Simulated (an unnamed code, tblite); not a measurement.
Removing and adding an electron: BCl2Et (C2H5BCl2). Total charge 0; singlet. Geometry: r2SCAN-D4/def2-SVP. The unnamed code, gas phase; energy differences of separate SCF runs; the oxidised species was run as a doublet alone; the reduced species was run as a doublet alone.

```xyz
10

B     1.295   -0.321    0.326
Cl    1.570   -0.693    2.026
Cl    2.272   -1.171   -0.869
C     0.156    0.656   -0.106
C    -1.176   -0.115   -0.212
H     0.393    1.117   -1.079
H     0.050    1.466    0.635
H    -1.997    0.554   -0.513
H    -1.112   -0.923   -0.959
H    -1.451   -0.572    0.752
```

The xTB rows come from tblite. HOMO above LUMO, or a gap near zero within one spin, warns that the state may not be the lowest or that an electron is smeared out.

Q: Estimate orbital energies and vertical ionisation energies and electron affinities at: GFN1-xTB; GFN2-xTB; PBE-D4/def2-TZVP; PBE-D4/def2-TZVPD; r2SCAN-D4/def2-TZVP; r2SCAN-D4/def2-TZVPD; PBE0-D4/def2-TZVP; PBE0-D4/def2-TZVPD.

A: 
```csv
level,−HOMO (eV),vertical IE (eV),−LUMO (eV),vertical EA (eV),HOMO–LUMO gap (eV),IE − EA (eV),remarks
GFN1-xTB,12.44,15.03,7.42,4.17,5.02,10.86,–
GFN2-xTB,11.49,14.18,7.38,3.85,4.11,10.33,–
PBE-D4/def2-TZVP,7.44,10.35,2.25,–,5.19,–,gap within one spin near zero (+1 doublet)
PBE-D4/def2-TZVPD,7.48,–,2.33,-0.17,5.15,–,HOMO above zero (-1 doublet)
r2SCAN-D4/def2-TZVP,7.76,10.56,1.94,–,5.82,–,–
r2SCAN-D4/def2-TZVPD,7.78,–,2.00,-0.26,5.78,–,HOMO above zero (-1 doublet)
PBE0-D4/def2-TZVP,8.82,10.84,1.30,–,7.53,–,–
PBE0-D4/def2-TZVPD,8.85,–,1.38,-0.28,7.47,–,HOMO above zero (-1 doublet)
```

   A HOMO above zero means that the electron is unbound at that level or that self-interaction error raises the level; the energy of removing that electron tells which. Raw xTB energy differences between charge states are shifted by several eV; the methods need an empirical correction for them. A negative affinity means that the extra electron isn't bound; its size then hangs on the basis.

Timing: runs behind this (inputs of 10 atoms), wall time on Intel Xeon at 2.5 GHz. For example: r2SCAN-D4/def2-TZVP single point in the unnamed code (2 runs), 6.5 to 11 s each on 4 threads; PBE0-D4/def2-TZVP single point in the unnamed code (2 runs), 7 to 11 s each on 4 threads; PBE0-D4/def2-TZVPD single point in the unnamed code (2 runs), 7.5 to 18 s each on 4 threads. The times give a sense of scale, and aren't a controlled comparison. The hosts were shared, and the unnamed code was a development build.
